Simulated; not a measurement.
The numbers below are computed, except where a source is named.
Species: Cr II. Configuration: [Ar] 3d4.5 4f0.5 (fractional occupations, a model configuration).

Code: a radial shooting solver on a logarithmic mesh with Libxc functionals. Model: scalar-relativistic Kohn-Sham, exchange-only B88, spin-polarised, spherical densities, finite nucleus; open shells are filled with parallel spins first; Fermi nuclear charge, rms radius 3.6452 fm.

Energy parts (eV):
part                  energy
total             -28558.973
kinetic            28872.472
electron-nucleus  -67934.380
Hartree            11803.224
exchange           -1300.288

Orbitals (lengths in bohr, moments of r in powers of bohr; r(max) is where P^2 peaks):
| orbital | occ. | eigenvalue (eV) | r(max) | <r^2> |
|---|---|---|---|---|
| 1s up | 1 | -5893.512 | 0.04160 | 0.005431 |
| 1s down | 1 | -5893.541 | 0.04160 | 0.005431 |
| 2s up | 1 | -678.3099 | 0.2436 | 0.1018 |
| 2s down | 1 | -676.6225 | 0.2434 | 0.1014 |
| 2p up | 3 | -571.8749 | 0.1977 | 0.08333 |
| 2p down | 3 | -570.5910 | 0.1975 | 0.08291 |
| 3s up | 1 | -86.5315 | 0.7764 | 0.9380 |
| 3s down | 1 | -81.7355 | 0.7767 | 0.9411 |
| 3p up | 3 | -58.0132 | 0.7971 | 1.095 |
| 3p down | 3 | -53.2615 | 0.7977 | 1.103 |
| 3d up | 4.5 | -15.0068 | 0.8286 | 2.224 |
| 4f up | 0.5 | -1.9983 | 9.468 | 125.0 |

The highest occupied level is 4f up at -1.998 eV. The spin density at the nucleus is -1.300 e/bohr^3 (1s -0.007, 2s -1.766, 3s 0.474). The electron density at the nucleus is 1.151e+04 e/bohr^3 (large components only). Summed over all electrons, <r^2> = 81.72 bohr^2, which gives a Langevin (diamagnetic) susceptibility term of -64.7 x 10^-6 cm^3/mol. Spin moment in Bohr magnetons: 5.

Empty levels of this run are not shown, since the potential may be unsettled where no density lies.

The calculation behind this took 1.6 s (wall time) on one thread (processor not recorded).
